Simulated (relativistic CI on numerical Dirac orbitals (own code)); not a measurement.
# Sensitivity of the levels of Ac27+ to α and to the nuclear radius

Calculated at this level of theory: Dirac-Coulomb-Breit CI, orbitals from a KLI potential per configuration, derivatives by finite differences, unscaled Slater integrals, QED left out (own radial code, finite nucleus).

Configuration list (outside the closed core [Kr] 4d10): 4f14 5s2, 4f14 5s 5p, 4f14 5s 5d, 4f13 5s2 5p, 4f14 5s 5f, 4f14 5p2, 4f13 5p3, 4f14 5d2, 4f13 5p 5d2. Double excitations out of closed p, d and f shells are left out; levels of such configurations are missing from the list, as are those of other unlisted configurations, and high levels can miss mixing partners.

With x = (α/α₀)² − 1 an excitation energy changes as ω = ω₀ + qx; K = 2q/ω₀ is the relative enhancement. Terms are leading LS components, so labels can repeat. The field-shift factor is F = δν/δ⟨r²⟩ for the transition from the lowest level.

Lowest level 4f14 5s2 1S_0.

| Level | ω₀ (cm⁻¹) | q (cm⁻¹) | F (GHz/fm²) |
| --- | --- | --- | --- |
| 4f14 5s 5p 3P°_0 | 442971 | 99610 | -2180 |
| 4f14 5s 5p 3P°_1 | 481056 | 113300 | -2190 |
| 4f14 5s 5p 3P°_2 | 905436 | 732500 | -2440 |
| 4f14 5s 5p 1P°_1 | 995458 | 717300 | -2400 |
| 4f14 5p2 3P_0 | 1012864 | 223400 | -4390 |
| 4f13 5s2 5p 3D_3 | 1315500 | -950600 | 405 |
| 4f13 5s2 5p 3G_4 | 1319581 | -950500 | 406 |
| 4f13 5s2 5p 3G_3 | 1387995 | -885500 | 413 |
| 4f13 5s2 5p 3F_2 | 1397640 | -876600 | 402 |
| 4f14 5p2 3P_1 | 1439341 | 841100 | -4640 |
| 4f14 5p2 1D_2 | 1446642 | 835800 | -4550 |
| 4f14 5s 5d 3D_1 | 1717738 | 761300 | -2400 |
| 4f14 5s 5d 3D_2 | 1732780 | 779000 | -2470 |

At this charge energies of transitions that change n are usually good to better than 1 %, and those within a shell (Δn = 0) to a few per cent.

(1) Which transition from the lowest level has the largest |K|?

## Answers

(1) 4f14 5s 5p 3P°_2 at 905436 cm⁻¹, K = 1.62.
